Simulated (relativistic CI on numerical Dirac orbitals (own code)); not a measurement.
**Line list: Electric-dipole lines, Pa⁴⁺**

Calculated at this level of theory: Dirac-Coulomb-Breit CI, separate exchange-only KLI orbitals for each configuration, model QED, valence Slater integrals scaled by 0.85, P86 correlation energy added to each configuration (own radial code, finite nucleus).

CI space (outside the closed core [Xe] 4f14 5d10 6s2): 5f6p⁶, 6p⁶6d, 6p⁶7s, 5f6p⁵6d, 6p⁶7p, 6p⁶5g, 5f²6p⁵, 6p⁶7d, 6p⁶8s, 6p⁶6f, 6p⁶8p, 5f6p⁵6f, 5f6p⁵7s, 6p⁶7f, 6p⁶8d, 6p⁶9s, 6p⁶9p, 6p⁶10s, 6p⁶10p, 5f6p⁵7p, 5f6p⁵7d, 5f6p⁵8s, 5f6p⁵8p. Double excitations out of closed p, d and f shells are left out; levels of such configurations are missing from the list, as are those of other unlisted configurations, and high levels can miss mixing partners.

```tsv
λ vac (Å)	Lower	Upper	A (s⁻¹)	gf	Branching (%)
355.10	5f6p⁶ ²F°5/2 [1]	5f6p⁵6d ²D3/2 [259]	2.98e+10	2.25e+00	99.2
357.35	5f6p⁶ ²F°7/2 [2]	5f6p⁵6d ²G9/2 [266]	5.76e+10	1.10e+01	99.1
358.33	5f6p⁶ ²F°7/2 [2]	5f6p⁵6d ²D5/2 [262]	7.21e+10	8.32e+00	97.0
359.52	5f6p⁶ ²F°5/2 [1]	5f6p⁵6d ²F5/2 [253]	7.32e+10	8.51e+00	94.1
362.05	5f6p⁶ ²F°5/2 [1]	5f6p⁵6d ²D3/2 [248]	4.62e+10	3.63e+00	99.4
362.81	5f6p⁶ ²F°5/2 [1]	5f6p⁵6d ²G7/2 [247]	8.22e+10	1.30e+01	98.1
364.04	5f6p⁶ ²F°7/2 [2]	5f6p⁵6d ²F7/2 [256]	8.26e+10	1.31e+01	97.7
374.71	5f6p⁶ ²F°7/2 [2]	5f6p⁵6d ²G9/2 [238]	2.87e+10	6.03e+00	99.4
449.32	5f6p⁶ ²F°7/2 [2]	5f6p⁵7s ²D5/2 [161]	2.03e+10	3.69e+00	97.3
456.36	5f6p⁶ ²F°7/2 [2]	5f6p⁵7s ²F7/2 [156]	1.47e+10	3.67e+00	99.7
457.67	5f6p⁶ ²F°5/2 [1]	5f6p⁵6d ²D3/2 [147]	3.75e+10	4.71e+00	99.0
459.49	5f6p⁶ ²F°7/2 [2]	5f6p⁵7s ⁴F9/2 [155]	1.70e+10	5.39e+00	99.5
459.72	5f6p⁶ ²F°5/2 [1]	5f6p⁵7s ²F5/2 [144]	1.31e+10	2.48e+00	98.3
460.15	5f6p⁶ ²F°5/2 [1]	5f6p⁵7s ²G7/2 [143]	2.43e+10	6.17e+00	83.3
462.01	5f6p⁶ ²F°7/2 [2]	5f6p⁵7s ²D5/2 [151]	2.10e+10	4.04e+00	85.6
470.11	5f6p⁶ ²F°7/2 [2]	5f6p⁵7s ²F7/2 [146]	1.20e+10	3.19e+00	98.3
470.86	5f6p⁶ ²F°7/2 [2]	5f6p⁵6d ²G9/2 [145]	2.10e+10	6.97e+00	99.5
476.13	5f6p⁶ ²F°5/2 [1]	5f6p⁵6d ²F5/2 [133]	1.47e+10	3.00e+00	98.0
633.24	6p⁶6d ²D3/2 [3]	6p⁶6f ²F°5/2 [118]	1.05e+10	3.79e+00	93.3
657.62	6p⁶6d ²D5/2 [4]	6p⁶6f ²F°7/2 [120]	1.10e+10	5.71e+00	100.0
```

Terms are leading LS components. Brackets give the number of a level in order of energy, since labels repeat. The list gives strong lines, with weight on those to low levels, without lines whose two gauges differ by over a factor of 2.5, among the lowest 400 of 655 levels, so that lines to higher ones, which can be the strongest, are missing. Levels whose partners in the same complex of configurations lie outside the list can be far off, and so can their lines. Rates are taken at the computed energies, electric ones in the length gauge.

At this charge configurations can still be misplaced by up to about 7 % of their energy. Levels and lines within the n = 5 or 6 shells can be off by up to 10 % or somewhat more, and those that change n by about 2 %, since core polarisation is missing. Levels that differ in their count of f electrons can be misplaced by several ten thousand cm⁻¹, since the correlation energy of f electrons is missing or only estimated; rates across such gaps can be off by orders of magnitude.

LS names give the leading component of a level, which can be under half, so a name can repeat, a term be missing and a line seem to break the LS rules.

The calculation behind this needed 5.4 s of wall time on one thread of Intel Xeon Platinum 8259CL (Skylake/Cascade Lake). The host was shared with other jobs, which can slow a run.
